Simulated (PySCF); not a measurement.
B(H)3(PH3) (BH6P), SMILES B.P (of its parts, which are bonded in the computed structure), neutral, multiplicity 1.

Coordinates come from a B3LYP-D3(BJ)/def2-TZVP optimisation. The isomer is the one that the SMILES or the coordinates give; other isomers of the formula were not compared.

Method: TDA-PBE0/def2-SVPD in PySCF 2.14.0.

Vertical excitations; the highest root listed may be one member of a degenerate set. Gas-phase values at a fixed geometry. State labels are in the subgroup Cs.

```tsv
state	symmetry	energy (eV)	λ (nm)	f	main pairs
S1	A'	7.56	164	0.003	HOMO−1→LUMO (degenerate set)
S2	A"	7.56	164	0.003	HOMO→LUMO (degenerate set)
S3	A"	7.70	161	0.000	HOMO−1→LUMO+1 50 %, HOMO→LUMO+2 50 %
S4	A'	7.76	160	0.001	HOMO−1→LUMO+2, HOMO→LUMO+1 (degenerate set)
S5	A"	7.76	160	0.001	HOMO→LUMO+2, HOMO−1→LUMO+1 (degenerate set)
S6	A'	7.85	158	0.000	HOMO−2→LUMO 71 %, HOMO→LUMO+1 14 %, HOMO−1→LUMO+2 14 %
S7	A"	8.13	153	0.078	HOMO→LUMO+3, HOMO−2→LUMO+1 (degenerate set)
S8	A'	8.13	153	0.078	HOMO−1→LUMO+3, HOMO−2→LUMO+2 (degenerate set)
S9	A'	8.23	151	0.069	HOMO−1→LUMO+2 26 %, HOMO→LUMO+1 26 %, HOMO−2→LUMO 26 %, HOMO−2→LUMO+3 18 %
S10	A"	8.24	150	0.001	HOMO−2→LUMO+1 54 %, HOMO→LUMO+3 41 %
T1	A'	7.25	171	0	HOMO−1→LUMO+2, HOMO→LUMO+1 (degenerate set)
T2	A"	7.25	171	0	HOMO−2→LUMO+1, HOMO→LUMO (degenerate set)
T3	A'	7.25	171	0	HOMO−2→LUMO+2, HOMO−1→LUMO, HOMO→LUMO+1 (degenerate set)
T4	A"	7.44	167	0	HOMO→LUMO 43 %, HOMO−2→LUMO+1 40 %, HOMO→LUMO+2 7 %, HOMO−1→LUMO+1 7 %
```
Triplets are in the Tamm–Dancoff approximation.
